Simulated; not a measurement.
`PN1C[SiH2]1` + H₂Se → `P[SeH]` + `C1N[SiH2]1` at 500 K and 1 bar (ligand exchange at a P–N bond).

Isolated molecules relaxed with PBE0-D4/def2-TZVP; ΔE leaves out vibrations. CBS: MP2 limit from def2 TZ/QZ plus the TZ coupled-cluster correction, frozen cores. For Se outer-core shells are correlated without core-valence functions, which leaves a few kJ/mol of doubt a bond. Scalar relativity is left out up to krypton. One conformer a species, not always the lowest.

```
      species  CCSD(T)/CBS energy (Eh)  H − E (kJ/mol)  S (J/(mol·K))
`PN1C[SiH2]1`               -726.33407           217.1          377.5
         H₂Se              -2401.89790            53.1          237.8
     `P[SeH]`              -2743.44381            93.6          313.2
 `C1N[SiH2]1`               -384.79623           184.4          311.5
```

H − E and S are ideal-gas, rigid-rotor, harmonic terms from PBE0-D4/def2-TZVP, for one conformer and one mirror image of each species. 1 Eh = 2625.50 kJ/mol, R = 8.31446 J/(mol·K).

Q: By hand: ΔE, ΔH, ΔS and ΔG.

A: ΔE = (-2743.44381) + (-384.79623) − (-726.33407) − (-2401.89790) = -0.00807 Eh = -21.2 kJ/mol. Δ(H − E) = 93.6 + 184.4 − 217.1 − 53.1 = 7.8, so ΔH = -13.4 kJ/mol. ΔS = 313.2 + 311.5 − 377.5 − 237.8 = 9.4 J/(mol·K). ΔG = -13.4 − 500 × (9.4)/1000 = -18.1 kJ/mol.

Q: By hand: the equilibrium constant, and the temperature at which ΔG would vanish if ΔH and ΔS stayed fixed.

A: log₁₀ K = −ΔG/(RT ln 10) = 1.9. ΔH and −TΔS have one sign here, so there is no such temperature.

TΔS isn't small against ΔH here. A doubt of 5 kJ/mol in ΔE shifts log₁₀ K by 0.5 here. Other conformers and mirror images would add mixing entropy, several J/(mol·K) or more a flexible species. These are equilibria of isolated gas molecules and say nothing of rates. Largest T1 diagnostic: 0.013 (customary marks: 0.02 for closed shells, 0.045 for open ones).

ΔS is within the doubt of such terms, so its sign, and with it that verdict, could turn.

Wall-clock times of runs on species here (3 to 10 atoms): PBE0-D4/def2-TZVP relaxation (4 runs), 3.7 to 45 s each; PBE0-D4/def2-TZVP vibrational analysis (4 runs), 4.5 s to 3.1 min each. They ran on 2 threads of various AMD EPYC, Arm Neoverse and Intel Xeon processors. The hosts were shared, and the program was a development build.
